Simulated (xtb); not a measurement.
xtb input (GFN2-xTB):

```bash
xtb mol.xyz --gfn 2 --sp --chrg -1 --uhf 0
```
mol.xyz:
```
4

Sn     0.00062971     0.00084951     0.36831415
F      1.47719731    -0.88396890    -0.68255558
F      0.02382513     1.71992043    -0.68607658
F     -1.50452083    -0.84067105    -0.67755757
```

End of the output:

```
         :::::::::::::::::::::::::::::::::::::::::::::::::::::
         ::                     SUMMARY                     ::
         :::::::::::::::::::::::::::::::::::::::::::::::::::::
         :: total energy             -16.718958530490 Eh    ::
         :: gradient norm              0.068861588430 Eh/a0 ::
         :: HOMO-LUMO gap              6.897487161170 eV    ::
         ::.................................................::
         :: SCC energy               -16.720852411436 Eh    ::
         :: -> isotropic ES            0.187034377120 Eh    ::
         :: -> anisotropic ES          0.000666159770 Eh    ::
         :: -> anisotropic XC         -0.001677829311 Eh    ::
         :: -> dispersion             -0.001997499783 Eh    ::
         :: repulsion energy           0.001893880946 Eh    ::
         :: add. restraining           0.000000000000 Eh    ::
         :: total charge              -1.000000000000 e     ::
         :::::::::::::::::::::::::::::::::::::::::::::::::::::

           -------------------------------------------------
          |                Property Printout                |
           -------------------------------------------------

    * Orbital Energies and Occupations

         #    Occupation            Energy/Eh            Energy/eV
      -------------------------------------------------------------
         1        2.0000           -0.6269540             -17.0603
         2        2.0000           -0.5281569             -14.3719
         3        2.0000           -0.5281569             -14.3719
         4        2.0000           -0.4748422             -12.9211
         5        2.0000           -0.2525207              -6.8714
         6        2.0000           -0.2525207              -6.8714
         7        2.0000           -0.2454913              -6.6802
         8        2.0000           -0.2398919              -6.5278
         9        2.0000           -0.2398919              -6.5278
        10        2.0000           -0.2334739              -6.3531
        11        2.0000           -0.2320176              -6.3135
        12        2.0000           -0.2320176              -6.3135
Note: The following floating-point exceptions are signalling: IEEE_DENORMAL
normal termination of xtb
        13        2.0000           -0.2022412              -5.5033 (HOMO)
        14                          0.0512368               1.3942 (LUMO)
        15                          0.0512368               1.3942
        16                          0.1236615               3.3650
        17                          0.1424281               3.8757
        18                          0.1424281               3.8757
        19                          0.1802112               4.9038
        20                          0.5264162              14.3245
        21                          0.5264162              14.3245
      -------------------------------------------------------------
                  HL-Gap            0.2534780 Eh            6.8975 eV
             Fermi-level           -0.0755022 Eh           -2.0545 eV

     #   Z          covCN         q      C6AA      α(0)
     1  50 Sn       2.106     0.487   430.520    44.276
     2   9 F        0.702    -0.496    14.805     4.543
     3   9 F        0.702    -0.496    14.805     4.543
     4   9 F        0.702    -0.496    14.805     4.543

 Mol. C6AA /au·bohr⁶  :        984.904886
 Mol. C8AA /au·bohr⁸  :      75831.848224
 Mol. α(0) /au        :         57.905737

Wiberg/Mayer (AO) data.
largest (>0.10) Wiberg bond orders for each atom

 ---------------------------------------------------------------------------
     #   Z sym  total        # sym  WBO       # sym  WBO       # sym  WBO
 ---------------------------------------------------------------------------
     1  50 Sn   2.620 --     4 F    0.873     3 F    0.873     2 F    0.873
     2   9 F    0.904 --     1 Sn   0.873
     3   9 F    0.904 --     1 Sn   0.873
     4   9 F    0.904 --     1 Sn   0.873
 ---------------------------------------------------------------------------

Topologies differ in total number of bonds
Writing topology from bond orders to xtbtopo.mol

molecular dipole:
                 x           y           z       tot (Debye)
 q only:        0.004       0.005       2.257
   full:        0.005       0.006       2.804       7.128
molecular quadrupole (traceless):
                xx          xy          yy          xz          yz          zz
 q only:       -2.819       0.000      -2.819       0.014       0.020       5.638
  q+dip:       -3.310       0.000      -3.310       0.017       0.023       6.621
   full:       -3.317       0.000      -3.317       0.017       0.023       6.635

           -------------------------------------------------
          | TOTAL ENERGY              -16.718958530490 Eh   |
          | GRADIENT NORM               0.068861588430 Eh/α |
          | HOMO-LUMO GAP               6.897487161170 eV   |
           -------------------------------------------------

------------------------------------------------------------------------
------------------------------------------------------------------------
 total:
 SCF:
```
